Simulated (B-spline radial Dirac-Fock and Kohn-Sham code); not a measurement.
**The Ac-like isoelectronic sequence (89 electrons), Z = 89 to 103**

The computed values come from a radial atomic solver: Dirac-Fock (average of configuration) total-energy differences with a finite nucleus, the Breit interaction including its frequency dependence, and self-energy and vacuum-polarisation corrections. Binding energies in eV, tabulated ground configurations. Correlation energy is missing from these numbers.

| ion | configuration | 4p3/2 | 4f7/2 | 5d3/2 | 5d5/2 | outermost level | NIST ionisation energy |
| --- | --- | --- | --- | --- | --- | --- | --- |
| Ac | [Rn] 6d1 7s2 | 937.2 | 315.3 | 91.63 | 85.42 | 4.28 (6d) | 5.380235 |
| Th⁺ | [Rn] 6d1 7s2 | 990.7 | 352.6 | 111.3 | 104.4 | 11.32 (7s) | – |
| Pa²⁺ | [Rn] 5f2 6d1 | 1030.8 | 376.4 | 119.3 | 111.8 | 16.92 (6d) | 18.6 ± 0.4 |
| U³⁺ | [Rn] 5f3 | 1081.6 | 410.6 | 136.3 | 128.2 | 29.71 (5f) | 36.7 ± 1 |
| Np⁴⁺ | [Rn] 5f3 | 1140.3 | 452.5 | 159.6 | 150.8 | 46.40 (5f) | 48 ± 1.9 |
| Pu⁵⁺ | [Rn] 5f3 | 1201.5 | 496.7 | 184.7 | 175.1 | 64.87 (5f) | – |
| Am⁶⁺ | [Rn] 5f3 | 1265.0 | 543.0 | 211.4 | 200.9 | 84.95 (5f) | – |
| Cm⁷⁺ | [Xe] 4f14 5d10 5f5 6s2 6p4 | 1320.3 | 581.2 | 232.3 | 221.1 | 100.3 (5f) | – |
| Bk⁸⁺ | [Xe] 4f14 5d10 5f6 6s2 6p3 | 1381.9 | 625.2 | 257.4 | 245.5 | 119.4 (5f) | – |
| Cf⁹⁺ | [Xe] 4f14 5d10 5f7 6s2 6p2 | 1444.9 | 670.5 | 283.6 | 270.8 | 139.4 (5f) | 152 ± 7 |
| Es¹⁰⁺ | [Xe] 4f14 5d10 5f7 6s2 6p2 | 1515.4 | 722.8 | 314.8 | 301.0 | 164.0 (5f) | 180 ± 9 |
| Fm¹¹⁺ | [Xe] 4f14 5d10 5f7 6s2 6p2 | 1588.0 | 777.1 | 347.4 | 332.5 | 189.7 (6p) | – |
| Md¹²⁺ | [Xe] 4f14 5d10 5f7 6s2 6p2 | ? | ? | ? | ? | ? | ? |
| No¹³⁺ | [Xe] 4f14 5d10 5f7 6s2 6p2 | 1739.5 | 891.2 | 416.7 | 399.5 | 235.9 (6p) | 267 ± 14 |
| Lr¹⁴⁺ | [Xe] 4f14 5d10 5f8 6s2 6p1 | 1810.9 | 943.6 | 448.2 | 429.9 | 257.8 (6p) | 290 ± 15 |

**Question.** Fill in the row of Md¹²⁺.

**Answer.** 4p3/2 1662.7, 4f7/2 833.2, 5d3/2 381.4, 5d5/2 365.4, outermost 212.3 (6p), NIST – eV.

NIST's values are for the lowest levels; a dash marks a value that is missing or belongs to another shell. Their kind here: measured, semi-empirical, theoretical. Where a p, d or f shell is open in either ion the computed value averages over both j values and all terms, while the table refers to the lowest levels; that difference holds spin-orbit splitting (largest in heavy or highly charged ions), term energies where several electrons share open shells, and correlation, and it can reach 10 % or more.
